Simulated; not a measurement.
TiCp2(CN)2 (C12H10N2Ti), 25 atoms. Hardware: 2 threads of AMD EPYC 7R13 on a shared host and a share (18 GiB) of an NVIDIA H100 80GB HBM3.

Single mean-field runs in def2-TZVP are fitted with def2-universal-jkfit.

(1) How many basis functions does each of these runs have, and roughly what does it cost? ωB97M-V/def2-TZVP, charge 1 doublet at the geometry of the charge 0 singlet, energy, from earlier orbitals; PBE-D4/def2-TZVP, charge -1 doublet, energy, from earlier orbitals; PBE with 35 % exact exchange/def2-SVP, charge 0 singlet, energy, from earlier orbitals; PBE-D4/def2-SVP, charge 0 singlet, energy with a search over starts; PBE-D4/def2-SVP, charge -1 doublet, relaxation, 10 steps; PBE with 5 % exact exchange/def2-SVP, charge 0 singlet, energy, from earlier orbitals; PBE-D4/def2-TZVP, charge -1 doublet at the geometry of the charge 0 singlet, energy, from earlier orbitals; PBE-D4/def2-SVP, charge 1 doublet, relaxation, 11 steps; PBE0-D4/def2-TZVP, charge 0 triplet at the geometry of the charge 0 singlet, energy; PBE0-D4/def2-TZVP, charge 0 singlet, energy, from earlier orbitals; PBE0-D4/def2-TZVP, charge -1 doublet, energy, from earlier orbitals; PBE with 15 % exact exchange/def2-SVP, charge 0 singlet, energy, from earlier orbitals.

Results:

(1) Other jobs shared the machine, so times can vary by a factor of up to 3.

```tsv
run	functions	fitting or Cholesky vectors	wall time	peak host memory (GiB)
PBE with 5 % exact exchange/def2-SVP, charge 0 singlet, energy, from earlier orbitals	277	3200	3.1 s	0.95
PBE with 15 % exact exchange/def2-SVP, charge 0 singlet, energy, from earlier orbitals	277	3265	3.2 s	0.95
PBE with 35 % exact exchange/def2-SVP, charge 0 singlet, energy, from earlier orbitals	277	3467	5.5 s	0.98
PBE-D4/def2-SVP, charge 0 singlet, energy with a search over starts	277	3200	7.5 s	0.94
PBE0-D4/def2-TZVP, charge 0 singlet, energy, from earlier orbitals	539	1498	8 s	0.97
PBE-D4/def2-TZVP, charge -1 doublet at the geometry of the charge 0 singlet, energy, from earlier orbitals	539	1498	12 s	1.1
PBE-D4/def2-TZVP, charge -1 doublet, energy, from earlier orbitals	539	1498	14 s	1.1
PBE0-D4/def2-TZVP, charge -1 doublet, energy, from earlier orbitals	539	1498	15 s	1.1
PBE0-D4/def2-TZVP, charge 0 triplet at the geometry of the charge 0 singlet, energy	539	1498	16 s	1.2
ωB97M-V/def2-TZVP, charge 1 doublet at the geometry of the charge 0 singlet, energy, from earlier orbitals	539	1498	20 s	1.6
PBE-D4/def2-SVP, charge -1 doublet, relaxation, 10 steps	277	3200	43 s	0.96
PBE-D4/def2-SVP, charge 1 doublet, relaxation, 11 steps	277	3200	54 s	0.95
```
